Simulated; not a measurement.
CH6BNOSn. Total charge 0; spin multiplicity 1. Sn: def2 effective core potential. The bonds changed during the relaxation, so this is another structure than the one it started from.

```xyz
11

B     1.778   -1.282    0.294
Sn    1.806    0.765   -0.643
N    -0.282    1.294    0.301
C    -1.394    0.696    0.231
O    -1.512   -0.424   -0.456
H     1.092   -1.581    1.237
H     2.578   -2.112   -0.047
H     0.970    0.200   -2.090
H    -0.326    2.140    0.853
H    -2.298    1.065    0.722
H    -2.412   -0.760   -0.403
```

Task: List the harmonic frequencies (cm⁻¹, unscaled) at PBE0-D4/def2-TZVP. (Estimate.)

Result: the program gave: 45, 96, 120, 204, 245, 266, 317, 459, 464, 527, 543, 683, 804, 858, 1033, 1135, 1147, 1222, 1352, 1448, 1714, 1768, 2528, 2610, 3106, 3600, 3861.

Task: Is this a minimum?

Result: Yes, all 27 modes are real.

Task: Give the ideal-gas thermochemistry at 298.15 K and 1 bar (rigid rotor, harmonic oscillator; point group C1, symmetry number 1).

Result: Zero-point energy 192.3 kJ/mol; H(298) − E = 216.6 kJ/mol; entropy 382.7 J/(mol·K), of which translation 173.5, rotation 116.8, vibration 92.5; G(298) − E = 102.5 kJ/mol. Modes under 100 cm⁻¹ are hindered rotations or soft bends, so the harmonic entropy is rough.

Task: And at 400, 500, 600, 800 and 1000 K?

Result: 
```json
{"T (K)": "400", "H − E (kJ/mol)": "230.1", "S (J/mol/K)": "421.5", "G − E (kJ/mol)": "61.5"}
{"T (K)": "500", "H − E (kJ/mol)": "245.1", "S (J/mol/K)": "454.9", "G − E (kJ/mol)": "17.6"}
{"T (K)": "600", "H − E (kJ/mol)": "261.5", "S (J/mol/K)": "484.8", "G − E (kJ/mol)": "-29.4"}
{"T (K)": "800", "H − E (kJ/mol)": "297.7", "S (J/mol/K)": "536.8", "G − E (kJ/mol)": "-131.7"}
{"T (K)": "1000", "H − E (kJ/mol)": "337.3", "S (J/mol/K)": "580.8", "G − E (kJ/mol)": "-243.5"}
```

Wall-clock times of runs on this molecule (11 atoms): PBE0-D4/def2-TZVP relaxation, 81 s; PBE0-D4/def2-TZVP vibrational analysis, 3.6 min. They ran on 4 threads (processor not recorded). The program was a development build.
